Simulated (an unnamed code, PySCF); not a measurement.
Ga(F)(OH)2(SH2) (FGaH₄O₂S), SMILES S.[OH][Ga]([F])[OH] (of its parts, which are bonded in the computed structure), neutral, multiplicity 1. Atoms are numbered in the order given.

```xyz
9

Ga     0.4258    -0.0240    -0.3447
F      0.7667     1.5469     0.4055
O      1.5278    -1.3898     0.0091
H      2.1403    -1.1970     0.7309
O     -0.5180     0.0061    -1.8738
H     -0.1911    -0.6253    -2.5274
S     -1.7762    -0.2075     1.0845
H     -1.6242     1.1177     1.3211
H     -2.4047    -0.0045    -0.0994
```
Charge 0, spin multiplicity 1.

Geometry: B3LYP-D3(BJ)/def2-SVP. The structure was generated by enumeration; whether it is a known compound was not checked. One conformer was computed; it need not be the lowest.

Two levels are set side by side: PBE-D3(BJ)/def2-SVP (unnamed code) and B3LYP-D3(BJ)/def2-SVP (unnamed code). Each level has its own optimised geometry; the coordinates shown are those of the second. Frequencies come from the Hessian of PySCF at each geometry. Differences are taken from unrounded values.

```csv
quantity,B3LYP-D3(BJ)
mean bond length (Å),1.579
bond Ga1–F2 (Å),1.774
bond Ga1–O3 (Å),1.790
bond Ga1–O5 (Å),1.797
bond Ga1–S7 (Å),2.632
bond O3–H4 (Å),0.966
bond O5–H6 (Å),0.966
bond S7–H8 (Å),1.355
bond S7–H9 (Å),1.356
highest harmonic wavenumber (cm⁻¹),3849
mean harmonic wavenumber (cm⁻¹),968
zero-point energy (kcal/mol),29.06
```

Q: What does PBE-D3(BJ) give, and how far is it from B3LYP-D3(BJ)? (The exact figures need the calculation; the answer reports its results.)

A: 
```tsv
quantity	PBE-D3(BJ)	PBE-D3(BJ) minus B3LYP-D3(BJ)
mean bond length (Å)	1.590	0.010
bond Ga1–F2 (Å)	1.787	0.013
bond Ga1–O3 (Å)	1.802	0.012
bond Ga1–O5 (Å)	1.818	0.021
bond Ga1–S7 (Å)	2.624	-0.008
bond O3–H4 (Å)	0.975	0.009
bond O5–H6 (Å)	0.975	0.009
bond S7–H8 (Å)	1.365	0.011
bond S7–H9 (Å)	1.372	0.016
highest harmonic wavenumber (cm⁻¹)	3738	-112
mean harmonic wavenumber (cm⁻¹)	940	-28
zero-point energy (kcal/mol)	28.21	-0.85
```

GGA bonds tend to be longer and softer than those of functionals with exact exchange. Differences between two approximate levels are no errors against the true value.
